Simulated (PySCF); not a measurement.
Spectrum to structure. Level of theory: PySCF 2.14.0, density-fitted response routines, TDDFT CAM-B3LYP/def2-SVPD, vertical, gas phase, core orbitals frozen in the response. Geometries: PBE0-D3(BJ)/def2-SVP, one conformer each. Atoms past krypton carry core potentials; spin–orbit coupling is left out.

```tsv
state	E (eV)	f
S1	5.80	0.0038
S2	5.88	0.021
S3	6.22	0.014
S4	6.25	0.062
S5	6.35	0.033
S6	6.41	0.015
S7	6.62	0.0024
S8	6.68	0.0006
S9	6.81	0.029
S10	6.90	0.0042
S11	7.19	0.072
S12	7.21	0.0037
S13	7.40	0.014
S14	7.42	0.076
S15	7.59	0.0074
```

Orbital energies (eV): HOMO-3 -10.60, HOMO-2 -10.33, HOMO-1 -7.50, HOMO -7.34, LUMO 1.15, LUMO+1 1.49, LUMO+2 1.72.

Problem. Which candidate is it?
A. Ge(NMeEt)2H2 (`C(C)[N]([GeH2][N](CC)C)C`)
B. GeH2(NHiPr)2 (`CC([NH][GeH2][NH]C(C)C)C`)
C. In(NEt3)H3 (`[H][In]([H])([H])<-[N](CC)(CC)CC`)

Solution. A. Its S1, at 5.80 eV, is the lowest among the candidates; the nearest of the others has S1 at 6.08 eV. S1 is HOMO→LUMO (71%), HOMO-1→LUMO+1 (14%), HOMO→LUMO+2 (10%). Löwdin shares by element: HOMO nitrogen 56%, germanium 6%, carbon 5% or more (atoms not listed hold the other 33%); LUMO germanium 26%, hydrogen 13% or more, carbon 6% or more (atoms not listed hold the other 56%). At the same level the other candidates give, for their lowest levels:
- `[H][In]([H])([H])<-[N](CC)(CC)CC`: 6.31 eV (f 0.000); 6.42 eV (f 0.000); 6.93 eV (f 0.153); 7.03 eV (f 0.182); 7.35 eV (f 0.022); T1 5.87 eV; HOMO -8.51, LUMO 0.85 eV
- `[H][Ge]([H])([NH]C(C)C)[NH]C(C)C`: 6.08 eV (f 0.002); 6.15 eV (f 0.015); 6.61 eV (f 0.004); 6.66 eV (f 0.041); 6.69 eV (f 0.007); T1 5.82 eV; HOMO -7.84, LUMO 1.17 eV
Triplets come from the Tamm–Dancoff approximation.


Run times: 3 timed runs behind this (TDDFT CAM-B3LYP/def2-SVPD; inputs of 26 to 27 atoms) took 77 s to 3.1 min of wall time each, on 1 to 2 threads of various AMD EPYC, Arm Neoverse and Intel Xeon processors. The hosts were shared, so the times are rough.
